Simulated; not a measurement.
Lr IV, configuration [Rn] 5f14. Method: Dirac Kohn-Sham, LDA (Slater exchange, Perdew-Wang correlation), spin-unpolarised, spherical densities, finite nucleus; Fermi nuclear charge, rms radius 5.95 fm (estimated from 0.836 A^(1/3) + 0.57 fm); computed with a radial shooting solver on a logarithmic mesh with Libxc functionals.

Spin-orbit splittings of the eigenvalues, e(l+1/2) - e(l-1/2), with zeta = 2 splitting/(2l+1) and mean radii in bohr:

shell  occ.  splitting (eV)  zeta (eV)  <r> j=l-1/2  <r> j=l+1/2
2p        6            6823       4549      0.03734      0.04919
3p        6            1618       1078       0.1150       0.1361
3d       10           303.4      121.4       0.1165       0.1225
4p        6           445.1      296.8       0.2621       0.3020
4d       10           77.58      31.03       0.2948       0.3060
4f       14           21.93      6.267       0.2873       0.2927
5p        6           119.0      79.33       0.5494       0.6329
5d       10           17.40      6.961       0.6867       0.7148
5f       14           2.678     0.7650       0.9695        1.002
6p        6           18.83      12.55        1.295        1.560
6d        0           1.273     0.5093        2.175        2.280

Time and hardware: the calculation behind this needed 0.28 s on one thread of Arm Neoverse N1. The host was shared with other jobs, which can slow a run.
